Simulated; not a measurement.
Reactions of C4H5I, SMILES `CC1=C(I)C1`.

Gas-phase electronic energies from the program, PBE0-D4/def2-TZVP geometries. CBS: MP2 limit from def2 TZ/QZ plus the TZ coupled-cluster correction, frozen cores. This one scheme is used for every species. Functionals use def2-TZVPP. Elements past krypton have def2 core potentials. For I, Nb outer-core shells are correlated without core-valence functions, which leaves a few kJ/mol of doubt a bond. One conformer a species, not always the lowest.

| reaction | PBE-D4 (eV) | B2PLYP (eV) |
| --- | --- | --- |
| `CC1=C(I)C1` + `CC[SiH]` → `CC[Si]C` + `IC1=CC1` | -0.16 | -0.14 |
| `CC1=C(I)C1` + H₂ → `CC1=CC1` + HI | -0.45 | -0.57 |
| `CC1=C(I)C1` + `[AlH3]` → `CC1=[C]([AlH2])C1` + HI | -0.80 | -0.85 |
| `CC1=C(I)C1` + `[NH]=[Nb]([F])([F])[F]` → `C[N]=[Nb]([F])([F])[F]` + `IC1=CC1` | 0.34 | 0.30 |

Give the CCSD(T)/CBS values in the same order. (An estimate is asked.)

The calculation gave: -0.20, -0.53, -0.84, 0.32 eV.

Largest T1 diagnostic: 0.021, for `[NH]=[Nb]([F])([F])[F]`.

Wall times of runs on species here: PBE0-D4/def2-TZVP vibrational analysis (9 runs), 0.15 s to 5.6 min each. They ran on 2 to 4 threads of various Arm Neoverse and Intel Xeon processors (where recorded). Some shared hosts; development build.
